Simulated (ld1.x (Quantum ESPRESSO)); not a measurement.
**Pseudopotential generation for antimony (Sb): RRKJ, LDA (PZ), scalar-relativistic.**

Sb, norm-conserving RRKJ (Kleinman–Bylander form), made with ld1.x (Quantum ESPRESSO) 7.5 (LDA (PZ), scalar-relativistic). Core [Kr] 4d10, reference 5s2 5p3. Waves: 5s (bound): rc 1.45 bohr; 5p (bound): rc 2.25 bohr; 5d channel at -0.05 Ry: rc 2.20 bohr. Local part: all-electron potential smoothed inside 1.75 bohr (lloc = -2). Core correction: none. rho0 = 0.02.

All-electron outer shells of the reference configuration (LDA (PZ), scalar-relativistic, ld1.x):

| shell | level (eV) | outermost node (bohr) | outermost maximum (bohr) |
| --- | --- | --- | --- |
| 4p | -101.60 | 0.39 | 0.76 |
| 4d | -33.55 | 0.38 | 0.84 |
| 5s | -13.09 | 0.95 | 1.88 |
| 5p | -5.00 | 1.04 | 2.32 |

Q: Is a potential produced?

A: No. ld1.x (Quantum ESPRESSO) 7.5 stopped with "compute_chi: n is too large": the Bessel-function wave could not be built (negative determinant in compute_phi), and the routine for χ then failed on it.

Time and hardware: the calculation behind this lasted 0.13 s of wall time on one thread (processor not recorded).
